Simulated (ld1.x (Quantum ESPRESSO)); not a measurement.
# Configuration tests for Np (Z = 93) (TM)

- Element: neptunium (Np)
- Generator: ld1.x (Quantum ESPRESSO) 7.5
- Type: norm-conserving Troullier–Martins (Kleinman–Bylander form)
- Functional: PBE
- Relativity: fully relativistic
- Frozen core: [Xe] 4f14
- Valence charge: 25
- Reference configuration: 5d10 5f5 6s2 6p6 6d0 7s2 7p0
- Partial waves: 6s (bound): rc 1.65 bohr; 6p (bound): rc 2.35 bohr; 5d (bound): rc 1.20 bohr; 5f (bound): rc 1.20 bohr
- Local potential: all-electron potential smoothed inside 2.00 bohr (lloc = -1)
- Core correction: Bessel-smoothed model core inside 0.90 bohr

Open shells are filled in proportion to 2j + 1 (rel_dist='average').

Occupied shells without a wave of their own: 7s. They enter only through the test configuration that unscreens the potential, and ld1.x also counts them in the model core charge.

Energies are relative to the spin-unpolarised reference configuration 5d10 5f5 6s2 6p6 6d0 7s2 7p0; without spin polarisation the order of configurations can differ from experiment.

ld1.x takes every shell without a wave as core, so the model core holds the 7s electrons as well and exchange and correlation see them twice. This cancels in the reference configuration, but the file is broken for other ones, and its errors say nothing about a proper core correction.

| valence configuration | charge | ΔE all-electron (eV) | error AE − PS (meV) |
| --- | --- | --- | --- |
| 5d10 5f4 6s2 6p6 6d1 7s2 7p0 | 0 | 0.809 | -765 |
| 5d10 5f4 6s2 6p6 6d1 7s1 7p0 | +1 | 7.635 | -1082 |
| 5d10 5f4 6s2 6p6 6d1 7s0 7p0 | +2 | 19.890 | -1669 |
| 5d10 5f5 6s2 6p6 6d0 7s1 7p0 | +1 | 6.286 | -173 |
| 5d10 5f4 6s2 6p6 6d1 7s0 7p2 | 0 | 7.419 | -1003 |
| 5d10 5f5 6s2 6p6 6d1 7s0 7p0 | +1 | 8.304 | -991 |
| 5d10 5f3 6s2 6p6 6d2 7s1 7p0 | +1 | 11.128 | -2433 |

Levels in the configuration 5d10 5f4 6s2 6p6 6d1 7s2 7p0:

```csv
level,all-electron (eV),pseudo (eV)
5d j=3/2,-109.341,-109.817
5d j=5/2,-100.608,-101.084
5f j=5/2,-4.689,-5.121
5f j=7/2,-3.726,-4.156
6s j=1/2,-49.683,-50.123
6p j=1/2,-31.224,-31.694
6p j=3/2,-21.640,-22.051
6d j=3/2,-2.590,-1.898
6d j=5/2,-2.075,-1.605
7s j=1/2,-4.313,-4.524
```

An occupied level of the Bessel-basis test differs from the generator's by 0.21 Ry, so cutoffs and ghosts were not judged.

The run behind this needed 6.2 s of wall time on one thread (processor not recorded).
